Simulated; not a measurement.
`[SH][Ti]([Cl])([Cl])[Cl]` + CH₃SH → `C[S][Ti]([Cl])([Cl])[Cl]` + H₂S at 500 K and 1 bar (ligand exchange at a Ti–S bond).

Program: an electronic-structure code. Geometries: PBE0-D4/def2-TZVP. ΔE: electronic, gas phase. CBS: MP2 limit from def2 TZ/QZ plus the TZ coupled-cluster correction, frozen cores. This one scheme is used for every species. For Ti outer-core shells are correlated without core-valence functions, which leaves a few kJ/mol of doubt a bond. Scalar relativity is left out up to krypton. Each species was taken in one conformer, which may not be the lowest.

| species | CCSD(T)/CBS energy (Eh) | H − E (kJ/mol) | S (J/(mol·K)) |
| --- | --- | --- | --- |
| `[SH][Ti]([Cl])([Cl])[Cl]` | -2626.86635 | 81.8 | 449.4 |
| CH₃SH | -438.22835 | 145.1 | 283.7 |
| `C[S][Ti]([Cl])([Cl])[Cl]` | -2666.12638 | 170.5 | 507.5 |
| H₂S | -398.97279 | 57.0 | 224.0 |

H − E and S are ideal-gas, rigid-rotor, harmonic terms from PBE0-D4/def2-TZVP, for one conformer and one mirror image of each species. 1 Eh = 2625.50 kJ/mol, R = 8.31446 J/(mol·K).

Question: By hand: ΔE, ΔH, ΔS and ΔG.

Answer: ΔE = (-2666.12638) + (-398.97279) − (-2626.86635) − (-438.22835) = -0.00447 Eh = -11.7 kJ/mol. Δ(H − E) = 170.5 + 57.0 − 81.8 − 145.1 = 0.6, so ΔH = -11.1 kJ/mol. ΔS = 507.5 + 224.0 − 449.4 − 283.7 = -1.6 J/(mol·K). ΔG = -11.1 − 500 × (-1.6)/1000 = -10.3 kJ/mol.

Question: By hand: the equilibrium constant, and the temperature at which ΔG would vanish if ΔH and ΔS stayed fixed.

Answer: log₁₀ K = −ΔG/(RT ln 10) = 1.1. ΔG = 0 at ΔH/ΔS = 6938 K, far beyond where these terms or the molecules hold.

The number of gas molecules stays the same, so ΔS is small and ΔH decides. A doubt of 5 kJ/mol in ΔE shifts log₁₀ K by 0.5 here. Other conformers and mirror images would add mixing entropy, several J/(mol·K) or more a flexible species. Modes under 60 cm⁻¹, often nearly free rotors, make the harmonic entropy too high. These are equilibria of isolated gas molecules and say nothing of rates. Largest T1 diagnostic: 0.026 (customary marks: 0.02 for closed shells, 0.045 for open ones).

Wall times of runs on species here (3 to 9 atoms): PBE0-D4/def2-TZVP relaxation (4 runs), 0.6 to 44 s each; PBE0-D4/def2-TZVP vibrational analysis (4 runs), 2.9 s to 3.7 min each. They ran on 2 to 8 threads of Arm Neoverse V2 or Intel Xeon 6975P-C (where recorded). Some hosts were shared, and the program was a development build.
